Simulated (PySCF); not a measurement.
**Tl(CH3)3: from a saddle point downhill**

PySCF 2.14.0, RKS PBE0, Tl def2-SVP with ECP60, C def2-SVP, H def2-SVP; non-relativistic Hamiltonian with scalar-relativistic core potentials where named; density fitting; no spin-orbit coupling. Relaxed within the symmetry of its start, the geometry (C3h) is

```xyz
13

Tl    0.0000    0.0000    0.0000
C     2.2292   -0.0128    0.0000
H     2.5939    0.5191   -0.8913
H     2.5939    0.5191    0.8913
H     2.6217   -1.0384    0.0000
C    -1.1035    1.9370    0.0000
H    -1.7466    1.9869   -0.8913
H    -1.7466    1.9869    0.8913
H    -0.4116    2.7897    0.0000
C    -1.1257   -1.9241    0.0000
H    -0.8474   -2.5060   -0.8913
H    -0.8474   -2.5060    0.8913
H    -2.2101   -1.7513    0.0000
```

and its lowest harmonic modes are -52, -52, -52, 95, 95, 119 cm⁻¹ (negative: unstable). It was moved along the lowest mode and relaxed again.

(1) Where does it end, and how much lower?

(2) How do the contacts change?

No frequency check is given for the end, and other unstable modes may remain.

State: singlet.

Results:

(1) In C1, 0.000 eV lower, after 3 steps:
```xyz
13

Tl   -0.0009   -0.0011   -0.0005
C     2.2286   -0.0110   -0.0161
H     2.5966    0.6750   -0.7929
H     2.5899    0.3470    0.9600
H     2.6205   -1.0208   -0.1980
C    -1.1048    1.9365   -0.0051
H    -1.5495    2.0848   -1.0010
H    -1.9171    1.9041    0.7352
H    -0.4326    2.7763    0.2172
C    -1.1260   -1.9255    0.0207
H    -0.8173   -2.5370   -0.8400
H    -0.8779   -2.4754    0.9408
H    -2.2096   -1.7529   -0.0204
```

(2) 
| contact | saddle (Å) | end (Å) |
| --- | --- | --- |
| Tl1–C2 (CH3) | 2.229 | 2.230 |
| Tl1–C6 (CH3) | 2.229 | 2.230 |
| Tl1–C10 (CH3) | 2.229 | 2.229 |

Timing: 3 timed runs behind this (inputs of 13 atoms) needed 19 to 90 s of wall time each, on 2 threads of AMD EPYC 9R14 (Zen 4). The hosts were shared with other jobs, which can slow a run.
